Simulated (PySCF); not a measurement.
**`C#C[C@H](SC)[S@](C)=O`, C5H8OS2**

Molfile (atoms numbered from 1):
```
C5H8OS2
     RDKit          3D

 16 15  0  0  0  0  0  0  0  0999 V2000
   -1.1859    2.7032    0.2670 C   0  0  0  0  0  0  0  0  0  0  0  0
   -0.5569    1.6847    0.2010 C   0  0  0  0  0  0  0  0  0  0  0  0
    0.2027    0.4835    0.0778 C   0  0  2  0  0  0  0  0  0  0  0  0
    1.9079    0.8622   -0.4873 S   0  0  0  0  0  0  0  0  0  0  0  0
    2.7330   -0.6734    0.0216 C   0  0  0  0  0  0  0  0  0  0  0  0
   -0.5615   -0.6696   -1.2240 S   0  0  0  0  0  4  0  0  0  0  0  0
   -2.2252   -0.7469   -0.4329 C   0  0  0  0  0  0  0  0  0  0  0  0
    0.0514   -1.9712   -0.9568 O   0  0  0  0  0  0  0  0  0  0  0  0
   -1.7357    3.5928    0.3449 H   0  0  0  0  0  0  0  0  0  0  0  0
    0.2643   -0.0779    1.0116 H   0  0  0  0  0  0  0  0  0  0  0  0
    2.7787   -0.7205    1.1068 H   0  0  0  0  0  0  0  0  0  0  0  0
    2.1966   -1.5234   -0.3882 H   0  0  0  0  0  0  0  0  0  0  0  0
    3.7359   -0.6268   -0.3898 H   0  0  0  0  0  0  0  0  0  0  0  0
   -2.6469    0.2508   -0.4179 H   0  0  0  0  0  0  0  0  0  0  0  0
   -2.1284   -1.1484    0.5700 H   0  0  0  0  0  0  0  0  0  0  0  0
   -2.8376   -1.4102   -1.0352 H   0  0  0  0  0  0  0  0  0  0  0  0
  1  2  3  0
  2  3  1  0
  3  4  1  0
  4  5  1  0
  3  6  1  0
  6  7  1  1
  6  8  2  0
  1  9  1  0
  3 10  1  1
  5 11  1  0
  5 12  1  0
  5 13  1  0
  7 14  1  0
  7 15  1  0
  7 16  1  0
M  END
```

Method: TDDFT wB97X-D/def2-SVPD circular dichroism and optical rotation, one conformer, gas phase in PySCF 2.14.0. Geometry: GFN2-xTB.

The molecule is flexible and this is one conformer; a measurement averages over conformers.

(1) What are the CIP labels of the stereocentres?

(2) List the lowest 16 singlet excitations with oscillator and rotatory strengths.

Answers

(1) C3 R, S6 S.

(2) Rotatory strengths R in 10⁻⁴⁰ esu² cm², velocity form and length form (origin at the centre of mass); f in length form.
```
state  E (eV)  λ (nm)       f  R (velocity)  R (length)                                    main
    1    5.27     235  0.0001          -1.7        -1.3        HOMO→LUMO+1 0.57, HOMO→LUMO 0.16
    2    5.56     223   0.082          -5.6        -4.5        HOMO→LUMO 0.53, HOMO−1→LUMO 0.23
    3    5.73     217   0.003         -12.1       -11.8        HOMO−1→LUMO 0.54, HOMO→LUMO 0.25
    4    5.98     207  0.0007          -3.5        -3.9      HOMO→LUMO+2 0.61, HOMO→LUMO+1 0.16
    5    6.11     203   0.001          +6.3        +6.9    HOMO−1→LUMO+2 0.23, HOMO→LUMO+6 0.11
    6    6.26     198  0.0008          +2.3        +2.6    HOMO−3→LUMO 0.22, HOMO−1→LUMO+1 0.16
    7    6.43     193   0.020          +2.1        +2.4    HOMO−3→LUMO 0.28, HOMO−1→LUMO+1 0.16
    8    6.53     190   0.036         +27.7       +28.8      HOMO−2→LUMO 0.24, HOMO−3→LUMO 0.18
    9    6.65     186   0.015         -24.8       -20.9      HOMO→LUMO+3 0.13, HOMO→LUMO+7 0.12
   10    6.69     185   0.027         +17.8       +15.8                        HOMO→LUMO+4 0.70
   11    6.91     180   0.004         -16.6       -16.1  HOMO−1→LUMO+1 0.18, HOMO−1→LUMO+4 0.17
   12    7.04     176   0.030         +38.9       +35.4                        HOMO→LUMO+5 0.65
   13    7.08     175   0.029         +31.6       +33.0  HOMO−1→LUMO+1 0.14, HOMO−1→LUMO+4 0.12
   14    7.17     173   0.006          -3.5        -3.1  HOMO−1→LUMO+2 0.20, HOMO−1→LUMO+3 0.18
   15    7.30     170   0.025         -26.0       -25.7  HOMO−2→LUMO+2 0.23, HOMO−2→LUMO+1 0.12
   16    7.47     166   0.012          +2.4        +3.3      HOMO→LUMO+6 0.22, HOMO→LUMO+7 0.13
```

Among the states computed, the strongest CD band (largest |R|) is state 12. The largest dissymmetry factor in size, g = 4R/(D+G), with D and G the electric and magnetic dipole strengths, is -0.17 for state 1 (velocity form, f = 8e-05), among bands with |R| over 0.5. The mirror image has the same energies and oscillator strengths and all R with the opposite sign.

The PySCF run behind this (16 atoms in its input) took 3.8 min on one thread of Arm Neoverse N1, with a peak memory of 1.1 GiB. The host was shared, so the time is rough.
